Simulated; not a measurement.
Program: an electronic-structure code.

input.yaml

```yaml
crystal:
  periodic: [false, false, false]
  atoms:
    - { symbol: C, position_ang: [-0.1854, -1.9649, -0.9931] }
    - { symbol: Al, position_ang: [-0.511, -0.7424, 0.5728] }
    - { symbol: O, position_ang: [-1.864, -1.1155, 1.7714] }
    - { symbol: C, position_ang: [0.7285, 0.8667, 0.8268] }
    - { symbol: F, position_ang: [0.2793, 1.5131, 1.9638] }
    - { symbol: Si, position_ang: [0.475, 2.0139, -0.6367] }
    - { symbol: H, position_ang: [-1.1322, -1.9355, -1.6127] }
    - { symbol: H, position_ang: [0.0422, -2.9304, -0.6677] }
    - { symbol: H, position_ang: [0.6103, -1.5126, -1.5731] }
    - { symbol: H, position_ang: [-1.3907, -1.698, 2.479] }
    - { symbol: H, position_ang: [1.7014, 0.5322, 0.9402] }
    - { symbol: H, position_ang: [1.3547, 3.1828, -0.427] }
    - { symbol: H, position_ang: [-0.9742, 2.4571, -0.7711] }
    - { symbol: H, position_ang: [0.853, 1.3043, -1.8436] }
basis:
  gaussian: { orbitals: "6-31G" }
hamiltonian:
  xc: b3lyp
  dispersion: d4
neb:
  order_check: false
  images: 5
  f_tol: 0.05
  max_iterations: 8
  initial_path: idpp
  final_atoms:
    - { symbol: C, position_ang: [-0.1854, -1.9649, -0.9931] }
    - { symbol: Al, position_ang: [-0.511, -0.7424, 0.5728] }
    - { symbol: O, position_ang: [-1.864, -1.1155, 1.7714] }
    - { symbol: C, position_ang: [0.7285, 0.8667, 0.8268] }
    - { symbol: F, position_ang: [0.2793, 1.5131, 1.9638] }
    - { symbol: Si, position_ang: [0.475, 2.0139, -0.6367] }
    - { symbol: H, position_ang: [-1.1322, -1.9355, -1.6127] }
    - { symbol: H, position_ang: [0.0422, -2.9304, -0.6677] }
    - { symbol: H, position_ang: [0.6103, -1.5126, -1.5731] }
    - { symbol: H, position_ang: [-1.3907, -1.698, 2.479] }
    - { symbol: H, position_ang: [1.7014, 0.5322, 0.9402] }
    - { symbol: H, position_ang: [0.848, 1.25614, -1.84949] }
    - { symbol: H, position_ang: [1.31197, 3.27926, -0.52263] }
    - { symbol: H, position_ang: [-0.92458, 2.39066, -0.68413] }
  relax_end_points: true
```

Run as:

```bash
$ dft run input.yaml --threads 1 --pin off --max-ram 2048MiB --backend cpu --events-out ev --progress --plain --runs-dir out
```

Q: What does the program answer?

A: The program refused the input.

```
Error: invalid value for `basis.gaussian`: such a run doesn't read neb.relax_end_points; remove what it names
```

The B3LYP-D4/6-31G path search behind this (14 atoms in its input) lasted 0.02 s of wall time on one thread of Arm Neoverse V2. The host was shared, and the program was a development build.
